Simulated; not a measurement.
`B[CH2][GeH3]` + `BO` → `BO[CH2][GeH3]` + BH₃  (substitution at a C–B bond)

Gas-phase electronic energies from the program, PBE0-D4/def2-TZVP geometries. CBS: MP2 limit from def2 TZ/QZ plus the TZ coupled-cluster correction, frozen cores. This one scheme is used for every species. Functionals use def2-TZVPP. B3LYP here is the variant with VWN-RPA as its local correlation; programs differ in this. For Ge outer-core shells are correlated without core-valence functions, which leaves a few kJ/mol of doubt a bond. Scalar relativity is left out up to krypton. Each species was taken in one conformer, which may not be the lowest.

`B[CH2][GeH3]`:

Z-matrix (Å, degrees):
```
C
Ge 1 1.994
B 1 1.526 2 102.4
H 1 1.092 2 103.8 3 -121.8
H 1 1.092 2 104.0 3 121.9
H 2 1.537 1 107.1 3 -177.4
H 2 1.536 1 110.6 3 63.4
H 2 1.536 1 110.9 3 -58.2
H 3 1.199 1 120.6 2 88.2
H 3 1.199 1 120.6 2 -86.8
```

`BO`:

Cartesian coordinates in Å:
```
B -0.216 0.089 -0.350
O 0.339 0.335 0.853
H -0.800 0.994 -0.870
H -0.117 -0.995 -0.860
H 0.795 -0.423 1.227
```

`BO[CH2][GeH3]`:

Cartesian coordinates in Å:
```
B 1.781 -0.762 0.840
O 0.471 -0.928 0.608
C -0.150 -0.477 -0.586
Ge -1.429 0.972 -0.182
H 2.478 -0.231 0.016
H 2.198 -1.167 1.885
H 0.598 -0.126 -1.304
H -0.685 -1.319 -1.030
H -2.491 0.467 0.805
H -2.105 1.419 -1.489
H -0.666 2.153 0.437
```

BH₃:

Cartesian coordinates in Å:
```
B 0.000 0.000 0.000
H -0.142 -1.079 0.490
H -0.203 0.981 0.648
H 0.345 0.097 -1.138
```

```
          level  ΔE (kJ/mol)
         PBE-D4        136.8
        PBE0-D4        138.1
       B3LYP-D4        126.8
        ωB97X-V        126.6
        ωB97M-V        133.6
         r2SCAN        138.5
CCSD/def2-TZVPP        130.7
 MP2/def2-QZVPP        141.1
```

(1) What does CCSD(T)/CBS give? (An estimate is asked.)

Largest T1 diagnostic among the species: 0.014.

Results:

(1) Computed: +134.7 kJ/mol. The listed levels differ from it by 2.1, 3.4, -7.9, -8.1, -1.1, 3.8, -4.0, 6.4 kJ/mol.

In def2-TZVPP, CCSD(T) changes the Hartree–Fock value by +14.0 kJ/mol (the triples alone add +1.3 kJ/mol) and MP2 changes it by +21.6 kJ/mol.

CCSD(T)/CBS has its own doubt, a few kJ/mol and more with outer-core shells, so smaller differences from it don't rank the levels.

Wall times of runs on species here (4 to 11 atoms): PBE-D4/def2-TZVPP single point (4 runs), 0.65 to 2.6 s each on 2 to 4 threads; B97M-V/def2-TZVPP single point (3 runs), 1.1 to 10 s each on 2 threads; wB97X-V/def2-TZVPP single point (4 runs), 1.3 to 8.5 s each on 2 to 4 threads; PBE0-D4/def2-TZVP relaxation (4 runs), 2 to 21 s each on 2 to 4 threads; CCSD(T)/def2-QZVPP single point (2 runs), 4.6 to 37 s each on 2 threads; CCSD(T)/def2-TZVPP single point (4 runs), 0.85 s to 2.9 min each on 2 to 4 threads. They ran on Arm Neoverse V1 or Arm Neoverse V2 (where recorded). Some hosts were shared, and the program was a development build.
